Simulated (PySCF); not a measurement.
Z-matrix (Å, degrees):
```
In
S 1 2.4672
H 2 1.3464 1 91.09
S 1 2.4711 2 115.41 3 -0.58
H 4 1.3436 1 94.10 2 179.62
```
Charge 0, spin multiplicity 2.

Question: Give the dipole moment, total energy and highest occupied spin orbital at the level ωB97X-D3(BJ)/def2-TZVP // B3LYP-D3(BJ)/def2-TZVP (PySCF).

Answer: 
```json
{
  "dipole_moment": "2.27 D",
  "total_energy": "-26881.92 eV",
  "highest_occupied_spin_orbital": "-8.41 eV"
}
```
